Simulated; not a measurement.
The program was given this input:
Input:
```yaml
crystal:
  periodic: [false, false, false]
  atoms:
    - {symbol: Si, position_ang: [-0.02306863, -0.00441753, 1.20707901]}
    - {symbol: Br, position_ang: [0.95296278, -1.45162520, -0.22860751]}
    - {symbol: Br, position_ang: [-0.94373533, 1.45339221, -0.25422409]}
basis:
  gaussian:
    orbitals: 6-31G
hamiltonian:
  xc: cam_b3lyp
```

Task: What does this run give for the total energy, number of basis functions?

Result: 
```yaml
total_energy: -5437.3094 Eh
number_of_basis_functions: 71
```
